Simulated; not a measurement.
Species: CBrCl3, charge 0, singlet. CBrCl3 (bromo(trichloro)methane, SMILES ClC(Cl)(Cl)Br).
B3LYP-D3(BJ)/def2-TZVP minimum from the program:
```
C
Cl 1 1.7751
Cl 1 1.7751 2 109.69
Cl 1 1.7751 2 109.69 3 120.54
Br 1 1.9673 2 109.25 3 -119.73
```

Atomisation energy term by term, kcal/mol (programs: the program). UHF or UKS for unpaired electrons; spin-orbit terms are left out. Cores are frozen in correlated methods (noble-gas shells, and filled d and f shells in the p block). No relativity. CBS(X,Y): correlation extrapolated as X^-3, Hartree-Fock from the larger set. A bracket is a step between two methods taken in the basis named. Spin-orbit terms, left out, reach several kcal/mol for Br and I, and more for heavier atoms.

```json
[
 {"term": "Hartree-Fock", "basis": "def2-QZVPP", "kcal/mol": "166.53"},
 {"term": "CCSD correlation", "basis": "CBS(def2-TZVPP,def2-QZVPP)", "kcal/mol": "118.23"},
 {"term": "(T)", "basis": "CBS(def2-TZVPP,def2-QZVPP)", "kcal/mol": "16.48"},
 {"term": "CCSDT(Q) - CCSD(T)", "basis": "def2-SVP", "kcal/mol": "0.52"},
 {"term": "minus zero-point energy", "basis": "B3LYP-D3(BJ)/def2-TZVP, harmonic", "kcal/mol": "-5.41"},
 {"term": "sum: D0", "basis": "", "kcal/mol": "296.3"}
]
```
